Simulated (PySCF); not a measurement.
**At (astatine, neutral) across methods**

[Xe] 4f14 5d10 6s1 6p5 6d1, one real determinant (an excited configuration). Computed with PySCF 2.14 in aug-cc-pVQZ-PP with ECP60MDF (7s7p5d3f2g, 92 functions), with scalar relativity through the core potential.

```tsv
method	E (hartree)	mean ε 6p α (eV)	mean ε 6p β (eV)	mean ε 6d α (eV)	Σ⟨r²⟩ (bohr²)	⟨S²⟩
r2SCAN	-261.8040	-10.761	-9.043	-0.332	86.75	3.757
PBE	-261.7190	-10.233	-8.896	-0.336	86.80	3.753
BP86	-261.8619	-10.342	-9.088	-0.465	86.85	3.753
PBE0	-261.6944	-11.564	-9.688	-0.768	86.59	3.754
TPSS	-261.6136	-10.348	-8.924	-0.296	86.85	3.753
B3LYP	-261.7761	-11.193	-9.632	-0.633	87.06	3.753
LDA	-261.3690	-10.351	-9.135	-0.297	86.57	3.752
UHF	-260.56630	-14.841	-10.918	-1.715	88.14	3.766
r2SCANh	-261.7800	-11.232	-9.340	-0.501	86.67	3.757
```

⟨L²⟩ = 7.94 against 12 for a pure F term, so this real determinant mixes terms. Energies and moments cover only the electrons outside the core potential. Spin-orbit coupling, absent here, splits the open shell strongly. The outer electron is Rydberg-like, and this basis confines it to a smaller radius and binds it less than a complete one would.
